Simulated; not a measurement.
Reactions of `O[SiH2]S[SiH2]F`.

Isolated molecules relaxed with PBE0-D4/def2-TZVP; ΔE leaves out vibrations. CBS: MP2 limit from def2 TZ/QZ plus the TZ coupled-cluster correction, frozen cores. This one scheme is used for every species. DFT in def2-TZVPP. For Ti outer-core shells are correlated without core-valence functions, which leaves a few kJ/mol of doubt a bond. Scalar relativity is left out up to krypton. Each species was taken in one conformer, which may not be the lowest.

```csv
reaction,B2PLYP (kJ/mol),r2SCAN-D4 (kJ/mol),PBE-D4 (kJ/mol),CCSD(T)/CBS(def2) (kJ/mol)
`O[SiH2]S[SiH2]F` + `CSS` → `F[SiH2]SS` + `CS[SiH2]O`,23,24,21,22
`O[SiH2]S[SiH2]F` + `[SiH3]S` → `F[SiH2]S[SiH3]` + `O[SiH2]S`,-2,-1,-1,-1
`O[SiH2]S[SiH2]F` + `[F][Zn][CH2][SiH3]` → `O[SiH2]S[SiH2][SiH3]` + `F[CH2][Zn][F]`,265,256,230,268
`O[SiH2]S[SiH2]F` + `[NH2][AlH][SiH3]` → `[NH2][AlH][SiH2]O` + `F[SiH2]S[SiH3]`,32,35,32,32
`O[SiH2]S[SiH2]F` + `OCS` → `OC(S)[SiH2]F` + `O[SiH2]S`,66,67,65,67
`O[SiH2]S[SiH2]F` + `[F][Ti]1234([Cl])([Cl])[C@H]5[C@@H]1[C@@H]2[C@@H]3[C@H]54` → `O[SiH2]S[SiH2]Cl` + `[F][Ti]1234([F])([Cl])[C@H]5[C@@H]1[C@@H]2[C@@H]3[C@H]54`,31,19,13,33
`O[SiH2]S[SiH2]F` + `CN[SiH3]` → `F[SiH2]N[SiH3]` + `CS[SiH2]O`,-41,-36,-30,-41
`O[SiH2]S[SiH2]F` + `OBS` → `F[SiH2]OBS` + `O[SiH2]S`,-44,-34,-23,-39
`O[SiH2]S[SiH2]F` + `O[SiH](O)O` → `O[SiH](O)O[SiH2]F` + `O[SiH2]S`,-64,-54,-42,-59
`O[SiH2]S[SiH2]F` + PH₃ → `F[SiH2]P` + `O[SiH2]S`,51,52,47,53
```

Largest T1 diagnostic: 0.020, for `[F][Ti]1234([Cl])([Cl])[C@H]5[C@@H]1[C@@H]2[C@@H]3[C@H]54`.

Wall times of runs on species here (4 to 14 atoms): PBE-D4/def2-TZVPP single point (25 runs), 0.7 to 9.5 s each on 2 to 4 threads, plus one NVIDIA H100 GPU for 2 of the runs; PBE0-D4/def2-TZVP vibrational analysis (20 runs), 8.5 s to 8.5 min each on 2 to 4 threads, plus one NVIDIA H100 GPU for 3 of the runs. They ran on various AMD EPYC, Arm Neoverse and Intel Xeon processors (where recorded). Some hosts and some GPUs were shared, and the program was a development build.
